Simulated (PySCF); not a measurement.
**Bond curve of ThCl**

Set-up: Th ANO-RCC-VDZP, Cl ANO-RCC-VDZP; spin-free X2C with a Gaussian nucleus (PySCF 2.14). Energies in eV from Th (6d2 7s2) + Cl in their ground configurations at the same level. State: doublet, about 0.2 electrons in the 5f shell (Mulliken).

All columns are PBE0. A positive dipole means Th(−)Cl(+).

| R (Å) | E (eV) | μ (D) | Mulliken charge on Th (basis-dependent) | HOMO (eV) | LUMO (eV) | Mayer bond order | ⟨S²⟩ |
| --- | --- | --- | --- | --- | --- | --- | --- |
| 2.268 | -4.606 | -1.42 | 0.07 | -4.09 | -1.69 | 1.67 | 0.89 |
| 2.369 | -4.999 | -1.88 | 0.14 | -4.23 | -1.87 | 1.52 | 0.96 |
| 2.444 | -5.133 | -2.25 | 0.19 | -4.34 | -2.02 | 1.42 | 1.00 |
| 2.520 | -5.166 | -2.63 | 0.23 | -4.45 | -2.16 | 1.34 | 1.04 |
| 2.596 | -5.124 | -3.03 | 0.27 | -4.57 | -2.29 | 1.26 | 1.07 |
| 2.696 | -4.985 | -3.56 | 0.33 | -4.71 | -2.47 | 1.17 | 1.11 |

A fit through these points gives, at Re = 2.512 Å, μ = -2.59 D and dμ/dR = -5.14 D/Å; the reduced mass is 30.39 u.

Question: How strong is the fundamental in the double-harmonic approximation, I = 42.26·(dμ/dR)²/μred km/mol?

Answer: I = 42.26·(-5.14)²/30.39 = 36.7 km/mol at PBE0.

⟨S²⟩ is raised (ThCl 1.04), so spin contamination touches these numbers. ⟨S²⟩ of the unrestricted solution departs from its pure value on part of the curve, where spin states mix. Spin–orbit coupling is left out, which matters for elements this heavy, above all for dissociation energies. With d or f electrons several states lie close, and the lowest PBE0 determinant need not be the measured ground state.
